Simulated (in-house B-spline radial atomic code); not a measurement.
A run on O- that did not converge. Method: non-relativistic PBE0, spin-polarised, spherical fractional occupations, point nucleus; computed with an all-electron radial atomic-structure program (B-spline basis).

Command:
```bash
python run_scf.py task.json out
```
Settings:
```
Z                8
configuration    [He] 2s2 2p5
hamiltonian      nr
method           pbe0
spin_polarised   True
```

First and last ten iterations of the last attempt (damped for 15 steps, keeping 80 % of the old Fock matrix, then DIIS):
```
 iter        energy (Eh)    residual
    1         -73.802970    1.45e-01
    2         -73.613527    1.78e-01
    3         -74.341288    1.16e-01
    4         -74.734230    7.15e-02
    5         -74.919488    3.98e-02
    6         -74.992440    2.01e-02
    7         -74.284386    6.54e-02
    8         -74.902153    4.17e-02
    9         -74.983707    2.13e-02
   10         -75.012276    9.83e-03
  111         -74.524521    1.01e-01
  112         -74.730592    7.33e-02
  113         -74.854971    5.52e-02
  114         -75.002414    1.99e-02
  115         -74.278289    6.54e-02
  116         -74.281961    6.49e-02
  117         -74.286124    6.46e-02
  118         -74.270977    6.60e-02
  119         -74.273704    6.57e-02
  120         -74.300093    6.33e-02
 not converged after 120 iterations
```

The smallest residual met was 8.7e-03; the threshold is about 1e-07. No energy from this run should be used.

The run behind this lasted 1.6 s of wall time on one thread (processor not recorded).
